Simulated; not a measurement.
Input:

Input:
```yaml
crystal:
  periodic: [false, false, false]
  atoms:
    - {symbol: Pm, position_ang: [0.00000000, 0.00000000, 0.00000000]}
basis:
  gaussian:
    orbitals: def2-TZVP
hamiltonian:
  xc: {name: PBE0}
total_charge: 1
magnetization: {spin_polarized: true, initial_magnetization: 4}
scf: {lower_state_search: full}
```

What final total energy does it print?

-608.05222 Eh (PBE0/def2-TZVP). The basis has 93 functions.

This is Pm+ held at the spin projection of a quintet; the ion's ground state is a septet. The determinant is spin-contaminated: <S^2> is 7.00 against 6.00 for a pure state.
